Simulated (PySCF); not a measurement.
ClSi, charge +1, singlet, at a GFN2-xTB geometry (a state made from the parent by changing its charge).

The PySCF input:
```python
from pyscf import gto, scf, dft

mol = gto.M(
    atom='''
Si   -0.00000000   -0.00000000   -1.05277662
Cl    0.00000000    0.00000000    0.86699251
''',
    basis='pcseg-1',
    charge=1,
    verbose=4,
)

mf = dft.RKS(mol)
mf.xc = 'm062x'
mf.kernel()
```

**Question.** What is the computed nuclear repulsion energy (M062X/pcseg-1 in PySCF)?

**Answer.** 65.6038 Eh

**Question.** Predict the HOMO energy from M062X/pcseg-1.

**Answer.** -17.32 eV

**Question.** Predict the Mulliken (on the basis functions themselves) charges in atom order from M062X/pcseg-1.

**Answer.** Si1 0.94, Cl2 0.06
